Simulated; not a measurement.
Pt, 78 electrons, occupied as [Kr] 4d10 4f14 5s2 5p4 5d9 6s1 7s2 (not the ground configuration). Method: scalar-relativistic Kohn-Sham, LDA (Slater exchange, Perdew-Zunger correlation), spin-polarised, spherical densities, finite nucleus; open shells are filled with parallel spins first (spin-orbit coupling, left out, can overturn this in heavy ions); Fermi nuclear charge, rms radius 5.427 fm; computed with a radial shooting solver on a logarithmic mesh with Libxc functionals.

Normalised radial functions P(r) = r R(r), r in bohr:

| r | 5d down |
|---|---|
| 0.0006412 | 0.0000 |
| 0.001053 | 0.0000 |
| 0.001729 | 0.0000 |
| 0.002817 | 0.0001 |
| 0.004625 | 0.0005 |
| 0.007595 | 0.0018 |
| 0.01247 | 0.0065 |
| 0.02048 | 0.0222 |
| 0.03337 | 0.0663 |
| 0.05479 | 0.1645 |
| 0.08998 | 0.2846 |
| 0.1478 | 0.2163 |
| 0.2426 | -0.2145 |
| 0.3984 | -0.4161 |
| 0.6491 | 0.2248 |
| 1.066 | 0.8768 |
| 1.75 | 0.7121 |
| 2.874 | 0.2474 |
| 4.72 | 0.0318 |
| 7.689 | 0.0010 |
| 12.63 | 0.0000 |
| 20.73 | 0.0000 |

5d down: eigenvalue -20.207 eV, 2 radial nodes at r = 0.196, 0.571 bohr, <r> = 1.49 bohr, 90 % of the charge inside 2.28 bohr.

Timing: the run behind this needed 0.32 s (wall time) on one thread of Intel Xeon Platinum 8488C. The host was shared with other jobs.
